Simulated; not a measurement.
All-electron calculation, scalar-relativistic Kohn-Sham, exchange-only LDA, spin-polarised, spherical densities, finite nucleus; open shells are filled with parallel spins first (spin-orbit coupling, left out, can overturn this in heavy ions); Fermi nuclear charge, rms radius of each element as measured or else 0.836 A^(1/3) + 0.57 fm. Program: a radial shooting solver on a logarithmic mesh with Libxc functionals. Response by self-consistent Sternheimer equations with the Hartree and adiabatic exchange-only LDA kernel, the relativistic mass of each level held fixed and spin-orbit coupling left out. For heavy and open-shell atoms this level of theory can miss by tens of per cent. Rank Se, Ne, Rf, Cd+ (NIST ground configurations) by static dipole polarisability, largest first.

Answer. Rf 127.5, Se 30.31, Cd+ 22.59, Ne 3.267 bohr^3.

Cost: 4 timed runs behind this took 1.6 to 5.2 s of wall time each, on one thread (processor not recorded).
